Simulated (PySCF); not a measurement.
sulfur trioxide (O$_{3}$S), singlet, at a GFN2-xTB geometry. The coupled-cluster step freezes nine orbitals: the eight core orbitals (S 1s, 2s and 2p, and three O 1s) and also the lowest valence orbital, so its energies aren't those of the usual frozen core.

The PySCF input:
```python
from pyscf import gto, scf, cc

mol = gto.Mole()
mol.atom = '''
    O    -0.691787   -1.236790   -0.046012
    S    -0.000000    0.000000   -0.000000
    O    -0.725140    1.218401   -0.002092
    O     1.416927    0.018388    0.048104
'''
mol.basis = '6-31g'
mol.charge = 0
mol.spin = 0
mol.verbose = 4
mol.build()

mf = scf.RHF(mol)
mf.kernel()

mycc = cc.CCSD(mf, frozen=9)
mycc.kernel()
print('E(CCSD) = %.10f' % mycc.e_tot)
mf.analyze()
```

Question: Estimate the T1 diagnostic that CCSD/6-31G in PySCF returns for this input.

Answer: 0.022

Question: What SCF-reference HOMO-LUMO gap does CCSD/6-31G give?

Answer: 14.95 eV

Question: What total energy does CCSD/6-31G give?

Answer: -621.9855 Eh

Question: What SCF-reference HOMO energy does CCSD/6-31G give?

Answer: -15.48 eV

Question: What nuclear repulsion energy does CCSD/6-31G give?

Answer: 184.6893 Eh

Question: Estimate the coupled-cluster correlation energy (without the perturbative part) that CCSD/6-31G returns for this input.

Answer: -0.4274 Eh
